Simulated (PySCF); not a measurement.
## Assigning NMR signals

Geometry:
```
atom   x (Å)   y (Å)   z (Å)
 Cu1   0.029  -0.019  -1.659
  C2   0.013   0.009   0.254
  N3   0.679   0.844   1.087
  C4   1.569   1.888   0.630
  C5   0.398   0.567   2.407
  C6  -0.475  -0.476   2.404
  N7  -0.693  -0.797   1.082
  C8  -1.558  -1.859   0.620
  H9   1.222   2.872   0.977
 H10   2.591   1.713   0.995
 H11   1.572   1.873  -0.467
 H12   0.833   1.126   3.231
 H13  -0.948  -1.007   3.225
 H14  -1.535  -1.861  -0.477
 H15  -1.207  -2.833   0.990
 H16  -2.591  -1.692   0.958
 C17   0.002  -0.070  -3.617
 F18  -1.084  -0.721  -4.133
 F19   1.069  -0.699  -4.189
 F20  -0.024   1.156  -4.218
```

- coordinates at the PBE0-D3(BJ)/def2-SVP level
- NMR shieldings at B3LYP/pcSseg-1 (pcSseg-2 on Cu)/GIAO
- program: PySCF
- averaged over atoms made equivalent by symmetry, fast rotation or ring inversion, isolated molecule, no relativistic terms, one computed conformer

Referencing at the same level of theory: ¹³C and ¹H against TMS.

(1) Assign these signals to the numbered atoms. ¹³C{¹H} NMR (computed): δ 191.5 (C), 154.4 (C), 126.4 (CH), 38.9 (CH3).

(2) Assign these signals to the numbered atoms. ¹H NMR (400 MHz, computed): δ 6.79 (s, 2H), 3.86 (s, 6H).

## Answers

(1) 
191.5 → C2, carbon bonded to Cu, 2 N
154.4 → C17, carbon bonded to Cu, 3 F
126.4 → C5/C6, carbon bonded to C, N, H
38.9 → C4/C8, carbon bonded to N, 3 H

(2) 
6.79 → H12/H13, hydrogen on a carbon bonded to C, N
3.86 → H9/H10/H11/H14/H15/H16, hydrogen on a carbon bonded to N

Splittings by ¹⁹F in the carbon and heteronuclear signals aren't shown, as no couplings were computed. Shifts are as computed, not scaled to solution data. Of 1211 compounds with measured shifts, 218 miss one by over three times the rms of a fit or turn the order of signals round; such compounds aren't used in these exercises. Multiplicities follow the n + 1 count of equivalent neighbours, as no J values were calculated; m marks all less simple cases, F and P coupling included.

Timing: the B3LYP/pcSseg-1 Cu:pcSseg-2 NMR shielding run behind this (20 atoms in its input) needed 98 s of wall time on one thread of Arm Neoverse V1, with a peak memory of 1.6 GiB. The host was shared with other jobs.
